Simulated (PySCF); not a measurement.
## Two-component Hartree-Fock for Db(63+) (dubnium, charge +63)

Start: [Kr] 4d6; 4d3/2 filled at m_j = -3/2, -1/2, +1/2, +3/2; 4d5/2 filled at m_j = +3/2, +5/2. Calculated with PySCF 2.14 in an uncontracted even-tempered set (15 s from 12 bohr⁻², ratio 2.8; 14 p from 15 bohr⁻², ratio 2.8; 9 d from 15 bohr⁻², ratio 2.8; 3 f from 59 bohr⁻², ratio 3): generalised Hartree-Fock with the X2C-1e Hamiltonian and a Gaussian nucleus; one run each with spin-orbit coupling (SO) switched off, then screened by Boettger's factors.

```
spinor shell  electrons  ε, spin-free (eV)  ε, screened SO (eV)  weight of nominal j (screened SO)  rms radius, screened SO (bohr)
       1s1/2          2          -165622.2            -165422.0                              1.000                          0.0123
       2s1/2          2           -35852.3             -35784.1                              1.000                          0.0500
       2p1/2          2           -29033.8             -34783.1                              1.000                          0.0412
       2p3/2          4           -29033.8             -27220.5                              1.000                          0.0526
       3s1/2          2           -12153.2             -12128.0                              1.000                           0.127
       3p1/2          2           -10274.7             -11676.5                              1.000                           0.120
       3p3/2          4           -10274.7              -9807.6                              1.000                           0.142
       3d3/2          4            -8947.6              -9150.0                              1.000                           0.121
       4s1/2          2            -5558.6              -5549.0                              1.000                           0.267
       4p1/2          2            -4884.5              -5362.3                              1.000                           0.260
       4p3/2          4            -4884.5              -4721.4                              1.000                           0.296
       4d3/2          4            -4380.7              -4442.3                              0.999                           0.278
       4d5/2          2            -4380.7              -4324.9                              0.999                           0.287
```

(1) Where does 3d5/2 lie, and what is the 3d spin-orbit splitting (screened SO)?

```csv
quantity,spin-free,screened SO
E (hartree),-36177.72284,-36406.69016
M_J,4,4
⟨J²⟩,20.000,20.001
⟨L²⟩,6.000,14.283
⟨S²⟩,6.000,2.981
```

Each row is a mean over spinors that exchange with the open shell spreads, by up to 31.204 eV (4p3/2).

Breit and QED terms are absent; they matter most for the inner s and p1/2 levels.

Densities and radii are taken from the X2C orbitals without a picture-change correction, which distorts them close to the nucleus.

Without spin-orbit coupling the j labels of p, d and f shells carry no meaning; the spin-free column gives the mean over the occupied spinors of each nl shell.

Answers

(1) At -8794.3 eV, 355.62 eV above 3d3/2.

Time and hardware: of two timed runs behind this, the shorter took 7 s of wall time and the longer 15 s, on one thread of Arm Neoverse V2. The hosts were shared, so the times are rough. Work shared with other runs, such as the integrals, isn't counted.
